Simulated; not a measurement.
Calculated with an electronic-structure code (gas phase, PBE0-D4/def2-TZVP geometries, no zero-point term in ΔE). CCSD(T)/CBS adds triple-zeta CCSD(T) − MP2 to the extrapolated MP2 energy (def2 sets, frozen cores). This one scheme is used for every species. DFT in def2-TZVPP. B3LYP here is the variant with VWN-RPA as its local correlation; programs differ in this. One conformer a species, not always the lowest.

`N=C(N)BCl` + CH₄ → `CC(=N)BCl` + NH₃  (formal exchange of groups at a C–N bond)

**Question.** Is it downhill or uphill in electronic energy at CCSD(T)/CBS, and by how much? (Best estimate.)

**Answer.** The calculation gave: Uphill: ΔE = +23.9 kJ/mol.

**Question.** What do these levels give: LDA (SPW92), revPBE-D4, B3LYP-D4, BHLYP, MP2/def2-SVP, MP2/def2-TZVPP? (An estimate is asked.)

**Answer.** The program gave: LDA (SPW92) 51.7, revPBE-D4 39.6, B3LYP-D4 36.7, BHLYP 33.2, MP2/def2-SVP 37.5, MP2/def2-TZVPP 27.9 kJ/mol.

**Question.** What do rigid-rotor, harmonic-oscillator terms from PBE0-D4/def2-TZVP frequencies (298.15 K, 1 bar) make of the CCSD(T)/CBS value? (Best estimate.)

**Answer.** The program gave: ΔZPE = +0.2 kJ/mol, ΔH = +24.8 kJ/mol, ΔS = 16 J/(mol·K), ΔG = +20.0 kJ/mol. Modes under 50 cm⁻¹ make the entropy rough.

Largest T1 diagnostic among the species: 0.014.

Leaving LDA and LC-ωPBE aside and taking each functional with its dispersion term where it has one, the values, not all of them listed here, spread over 11.0 kJ/mol, from ωB97M-V to r2SCAN-D4. LDA lies +9.5 kJ/mol from PBE without D4. From PBE to PBE0 (25 % exact exchange), in def2-TZVPP and without D4, ΔE moves by −4.7 kJ/mol. At CCSD(T), def2-SVP lies +9.1 kJ/mol from the extrapolated value and def2-TZVPP +0.0 kJ/mol.

Wall-clock times of runs on species here (4 to 10 atoms): revPBE-D4/def2-TZVPP single point (4 runs), 0.25 to 3.2 s each; PBE-D4/def2-TZVPP single point (4 runs), 0.3 to 3.9 s each; r2SCAN-D4/def2-TZVPP single point (4 runs), 0.6 to 7.5 s each; CCSD(T)/def2-TZVPP single point (4 runs), 0.55 s to 2.6 min each. They ran on 2 to 4 threads of various AMD EPYC and Arm Neoverse processors (where recorded). Some hosts were shared, so the times are rough. The program was a development build.
